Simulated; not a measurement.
Coupled-cluster diagnostics for the cluster ScC4.

Geometry of the doublet (PBE0-D4/def2-SVP):

Cartesian coordinates in Å:
```
Sc -0.528 -1.044 0.767
C 0.534 0.727 1.429
C 0.504 0.862 0.171
C 0.054 0.241 -0.982
C -0.564 -0.787 -1.386
```

Correlated methods freeze 9 core orbitals; core or outer-core shells of Sc are correlated, in sets that lack core-valence functions. In CCSD on the charge 0 doublet the largest single amplitude is 0.19, so its Hartree–Fock determinant may place the open shell otherwise than the density functionals do. The structure comes from a short search, and lower isomers may exist.

Geometry of the charge 0 quartet (PBE0-D4/def2-SVP):

```xyz
5

Sc    0.832   -1.106    0.302
C     0.597   -0.011   -1.654
C    -0.262    0.500   -0.800
C    -0.675    0.535    0.466
C    -0.492    0.082    1.686
```

Estimate the CCSD(T) correlation energy, the shares of MP2 and (T), T1 and the reference's ⟨S²⟩ for: charge 0, doublet, own geometry in def2-TZVPP; charge 0, quartet, own geometry in def2-TZVPP; charge 1, singlet, vertical in def2-TZVPP; and the rough time on 4 threads of Intel Xeon 6975P-C on a shared host.


| state | basis | correlation (eV) | MP2 share (%) | (T) share (%) | T1 | ⟨S²⟩ (pure) | wall time | remarks |
| --- | --- | --- | --- | --- | --- | --- | --- | --- |
| charge 0, doublet, own geometry | def2-TZVPP | -25.040 | 87.9 | 6.1 | 0.071 | 1.55 (0.75) | 82 s | large T1 (0.071), spin-contaminated (⟨S²⟩ 1.55) |
| charge 0, quartet, own geometry | def2-TZVPP | -24.377 | 89.4 | 6.0 | 0.054 | 4.07 (3.75) | 83 s | large T1 (0.054), spin-contaminated (⟨S²⟩ 4.07) |
| charge 1, singlet, vertical | def2-TZVPP | -25.243 | 93.4 | 6.8 | 0.026 | 0.00 (0.00) | 18 s | restricted SCF unstable |
Customary marks for T1 are 0.02 (closed shells), 0.045 (open shells) and about 0.05 (3d metals). T1 exceeds 0.02 in 3 of 3 rows and 0.045 in 2; the higher it lies, the less the single-reference result can be trusted.
